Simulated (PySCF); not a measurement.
Point-charge models of fac-Mo(tacn)(CO)3, `[O+]#[C-]->[Mo]12(<-[C-]#[O+])(<-[C-]#[O+])<-[NH]3CC[NH]->1CC[NH]->2CC3` against its computed dipole.

Coordinates (PBE0-D3(BJ)/def2-SVP, Å) and charges (e) from the PBE0/pcSseg-1 (def2-TZVP on Mo) density (PySCF):

```tsv
atom	x	y	z	Mulliken	ESP-fitted
Mo1	-0.897	-0.777	-0.928	-0.1746	-0.5881
N2	-0.642	1.493	-0.632	-0.6268	+0.0817
C3	0.724	1.873	-0.985	-0.0158	-0.2008
C4	1.764	0.922	-0.402	-0.0240	+0.1169
N5	1.383	-0.484	-0.576	-0.6289	-0.2632
C6	1.719	-1.363	0.542	-0.0409	-0.0504
C7	0.717	-1.233	1.717	-0.0174	-0.0969
N8	-0.511	-0.510	1.361	-0.6422	-0.3366
C9	-0.557	0.899	1.779	-0.0235	+0.0764
C10	-1.129	1.820	0.706	-0.0172	-0.1891
H11	-1.285	1.871	-1.322	+0.2699	+0.1820
H12	0.965	2.909	-0.675	+0.1227	+0.0670
H13	0.783	1.835	-2.083	+0.1647	+0.1250
H14	2.744	1.138	-0.861	+0.1418	+0.0323
H15	1.894	1.113	0.672	+0.1237	+0.0748
H16	1.777	-0.860	-1.435	+0.2622	+0.2856
H17	2.748	-1.186	0.909	+0.1221	+0.0478
H18	1.680	-2.389	0.153	+0.1763	+0.1152
H19	1.200	-0.753	2.587	+0.1194	+0.0685
H20	0.436	-2.246	2.036	+0.1600	+0.1249
H21	-1.320	-1.011	1.717	+0.2673	+0.3215
H22	-1.151	1.023	2.701	+0.1439	+0.0533
H23	0.462	1.215	2.042	+0.1245	+0.0718
H24	-0.915	2.871	0.985	+0.1223	+0.0648
H25	-2.222	1.700	0.672	+0.1718	+0.1315
C26	-0.953	-0.808	-2.858	+0.2341	+0.2425
O27	-0.962	-0.812	-4.025	-0.3267	-0.3531
C28	-2.828	-0.831	-0.944	+0.2350	+0.2360
O29	-3.995	-0.840	-0.928	-0.3280	-0.3508
C30	-0.906	-2.710	-0.964	+0.2333	+0.2618
O31	-0.885	-3.878	-0.965	-0.3289	-0.3524
```

Q: What dipole does each set of charges give (1 e·Å = 4.803 D), and what does the density give?

A: The full density gives (7.65, 7.52, 7.74) D, 13.23 D in size; dipole vectors point from the negative to the positive end.

```tsv
scheme	μx	μy	μz	size (D)	share of the full size (%)	angle to the full dipole (°)
Mulliken	7.73	7.20	8.16	13.35	101	2
ESP-fitted	7.69	7.54	7.78	13.29	100	0
```

Q: Which set comes closest?

A: Length of the difference vector: ESP-fitted 0.06 D, Mulliken 0.54 D. Closest: ESP-fitted. ESP charges are fitted to the potential around the molecule, whose slowest-falling term is the dipole's. 

Q: With the origin at the mean of the coordinates, (-0.005, 0.000, 0.000) Å, which are the largest single terms, by size, of the ESP-fitted dipole along the direction of the full one?

A: O27 +5.72, O29 +5.61, O31 +5.55, Mo1 +4.24, C30 -3.30 D; all 31 atoms together +13.29 D. The single terms depend on the origin, their sum doesn't.

Q: Give the size of the full dipole in other units.

A: 13.23 D = 5.205 au = 2.754 e·Å = 44.13 × 10⁻³⁰ C·m.

Isolated species at its PBE0-D3(BJ)/def2-SVP geometry, gas phase. Atoms past krypton carry effective core potentials; spin–orbit coupling is left out.

Timing: the PBE0/pcSseg-1 Mo:def2-TZVP NMR shielding run behind this (31 atoms in its input) needed 3.8 min of wall time on 2 threads of Intel Xeon Platinum 8259CL, with a peak memory of 3.2 GiB. The host was shared, so the time is rough.
